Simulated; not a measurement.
Z-matrix (Å, degrees):
```
Ge
Ge 1 2.4589
Ge 2 2.4588 1 106.56
Cl 3 2.2200 2 104.57 1 179.81
Ge 3 2.4576 4 109.01 2 -122.68
H 5 1.5500 3 112.27 4 49.91
H 5 1.5573 6 108.82 3 118.36
H 6 2.1423 5 134.23 7 179.32
Ge 8 1.5500 6 134.23 5 -2.62
H 9 1.5573 8 108.82 6 179.32
Ge 9 2.4569 8 113.35 6 -60.25
H 11 1.5593 9 110.12 8 -51.74
Ge 11 2.4567 12 109.98 2 -122.63
H 13 1.5517 11 112.02 12 49.73
H 13 1.5590 14 108.16 11 117.78
Ge 13 2.4549 14 112.10 15 117.92
H 16 1.5572 13 110.77 14 -49.61
Ge 16 2.4560 17 108.45 13 -123.18
Ge 5 2.4569 6 113.35 8 -60.25
H 19 1.5593 5 110.12 6 -51.74
Ge 19 2.4567 20 109.98 5 114.29
H 21 1.5517 19 112.02 20 49.73
H 21 1.5590 22 108.16 19 117.78
Ge 21 2.4549 22 112.10 23 117.92
H 24 1.5572 21 110.77 22 -49.61
Ge 24 2.4560 25 108.45 21 -123.18
Ge 9 2.4576 8 112.27 6 60.96
Cl 27 2.2200 9 109.01 8 49.91
Ge 24 2.4584 25 110.51 26 -122.45
H 29 1.5499 24 113.50 25 50.68
H 29 1.5576 30 108.74 3 -117.92
H 30 2.1377 29 133.68 31 -179.75
Ge 32 1.5495 30 134.50 29 3.59
H 33 1.5573 32 108.84 30 -179.91
Ge 33 2.4557 32 113.10 30 59.77
H 35 1.5591 33 110.09 32 52.12
Ge 35 2.4580 36 109.84 2 122.46
H 37 1.5499 35 113.15 36 -51.29
H 37 1.5577 38 108.75 14 -179.54
Ge 16 2.4584 17 110.51 18 -122.45
H 40 1.5499 16 113.50 17 50.68
H 40 1.5576 41 108.74 27 -117.92
H 41 2.1377 40 133.68 42 -179.75
Ge 43 1.5495 41 134.50 40 3.59
H 44 1.5573 43 108.84 41 -179.91
Ge 44 2.4557 43 113.10 41 59.77
H 46 1.5591 44 110.09 43 52.12
Ge 46 2.4580 47 109.84 44 -113.75
H 48 1.5499 46 113.15 47 -51.29
H 48 1.5577 49 108.75 22 -179.54
Ge 33 2.4587 32 111.61 30 -61.99
Cl 51 2.2122 33 107.70 32 -49.93
Ge 44 2.4587 43 111.61 41 -61.99
Cl 53 2.2122 44 107.70 43 -49.93
Ge 27 2.4588 28 104.57 40 -122.77
Ge 48 2.4592 49 111.60 22 62.67
Cl 56 2.2122 48 107.82 49 49.74
Ge 37 2.4592 38 111.60 14 62.67
Cl 58 2.2122 37 107.82 38 49.74
Ge 51 2.4619 52 109.39 26 -123.22
H 60 1.5483 51 112.99 52 52.57
H 60 1.5559 61 109.34 51 120.29
H 61 2.1229 60 134.77 62 -177.16
Ge 63 1.5483 61 134.77 60 -4.36
H 64 1.5559 63 109.34 61 -177.16
```
Charge 0, multiplicity 1.

Q: Estimate the HOMO, LUMO, HOMO–LUMO gap, dipole moment and vertical ionisation energy (Delta-SCF) that PBE-D3(BJ)/def2-SVP run with an electronic-structure code returns for this input.

A: 
```yaml
HOMO: -6.12 eV
LUMO: -2.99 eV
HOMO–LUMO gap: 3.13 eV
dipole_moment: 2.31 D
vertical ionisation energy (Delta-SCF): 7.37 eV
```
